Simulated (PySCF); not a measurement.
## 19F chemical shifts

- coordinates at the GFN2-xTB level
- shieldings: GIAO PBE0/pcSseg-1
- code: PySCF 2.14
- no solvent, non-relativistic, single conformer, averaged over atoms made equivalent by symmetry, fast rotation or ring inversion

Shieldings were converted by a linear fit to measured shifts: 19F (scatter 6.0 ppm rms, 7.0 ppm with the 5 outliers that the fit left out vs CFCl3, solution or neat liquid, with a term for F on sp3 carbon). Occasional misses reach two or three times the rms, and more in compound classes unlike the fitted ones.

**Question.** Give the 19F shifts of `C/C=P\C(F)=C(F)F`, `FC(F)(F)CCC#P`, `CCOC(=O)C#CC(F)(F)F`, `CC[C@@]1(F)CS[SiH2][C@H]1C`.

**Answer.** 
```json
{"compound": "[CH3:1]/[CH:2]=[P:3]\\[C:4]([F:5])=[C:6]([F:7])[F:8]", "environment": "F8: vinylic fluorine", "δ (ppm)": "-87.8"}
{"compound": "[CH3:1]/[CH:2]=[P:3]\\[C:4]([F:5])=[C:6]([F:7])[F:8]", "environment": "F7: vinylic fluorine", "δ (ppm)": "-110.5"}
{"compound": "[CH3:1]/[CH:2]=[P:3]\\[C:4]([F:5])=[C:6]([F:7])[F:8]", "environment": "F5: vinylic fluorine", "δ (ppm)": "-174.1"}
{"compound": "FC(F)(F)CCC#P", "environment": "fluorine of a CF3 group (×3)", "δ (ppm)": "-71.2"}
{"compound": "CCOC(=O)C#CC(F)(F)F", "environment": "fluorine of a CF3 group (×3)", "δ (ppm)": "-51.2"}
{"compound": "CC[C@@]1(F)CS[SiH2][C@H]1C", "environment": "fluorine on an sp3 carbon", "δ (ppm)": "-166.6"}
```

**Question.** Order these by 19F shift, lowest first.
A. FC(F)(F)CCC#P
B. CC(C)(C)C[C@H](F)C(=O)Cl
C. CC[C@@](C)([SiH3])C(=S)CF
D. C=C/P=C\C(F)(F)F

**Answer.** C (-186.7 ppm, fluorine on an sp3 carbon), B (-171.1 ppm, fluorine on an sp3 carbon), A (-71.2 ppm, fluorine of a CF3 group), D (-47.7 ppm, fluorine of a CF3 group).

Cost: 8 timed runs behind this (PBE0/pcSseg-1 NMR shielding; inputs of 12 to 22 atoms) needed 15 to 96 s of wall time each (median 48 s), on one thread of various Arm Neoverse processors (where recorded). Some hosts were shared, so the times are rough.
